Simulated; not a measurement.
Values are calculated unless marked as measured or tabulated.
B II, 4 electrons, occupied as [He] 2s2. Code: a radial shooting solver on a logarithmic mesh with Libxc functionals. Model: scalar-relativistic Kohn-Sham, MS2 meta-GGA, spin-polarised, spherical densities, finite nucleus; meta-GGA in the generalised Kohn-Sham scheme; Fermi nuclear charge, rms radius 2.406 fm.

Unscreened Slater integrals over Kohn-Sham orbitals (hartree). They are taken over the spin-up orbitals.

\begin{tabular}{lr}
integral & value \\ \hline
F0(2s,2s) & 0.50898 \\
F0(2s,1s) & 0.71174 \\
G0(2s,1s) & 0.050891 \\
F0(1s,1s) & 2.8829 \\
\end{tabular}

Run time: the calculation behind this took 0.22 s on one thread (processor not recorded).
